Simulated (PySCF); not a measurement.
# At²⁺: excitation energy

At²⁺ [Xe] 4f14 5d10 6s2 6p3 (4S) → At²⁺ [Xe] 4f14 5d10 6s1 6p4 (4P), as a difference of total energies. Computed with PySCF 2.14 in x2c-TZVPPall with one added diffuse shell each of s, p, d, f type (12s8p7d4f, 99 functions), with the spin-free X2C one-electron Hamiltonian (Gaussian nucleus). Correlated levels: valence: [Xe] 4f14 5d10 frozen. The calculations carry no spin-orbit coupling.

```
           method  excitation energy (eV)
              UHF                  13.647
    MP2 (valence)                  13.477
SCS-MP2 (valence)                  13.441
   CCSD (valence)                  12.752
CCSD(T) (valence)                  12.543
```

How much does correlation contribute at CCSD(T) (valence)?

12.543 − (13.647) = -1.104 eV, measured against UHF.

Spin-orbit coupling is strong in these open shells (close to jj coupling). The scalar numbers leave it out and a first-order estimate fails, so it can dominate the gap to the real levels.

The coupled-cluster amplitudes are large for the upper state (T1 above 0.03 or a double amplitude above 0.15), so a single reference is strained.
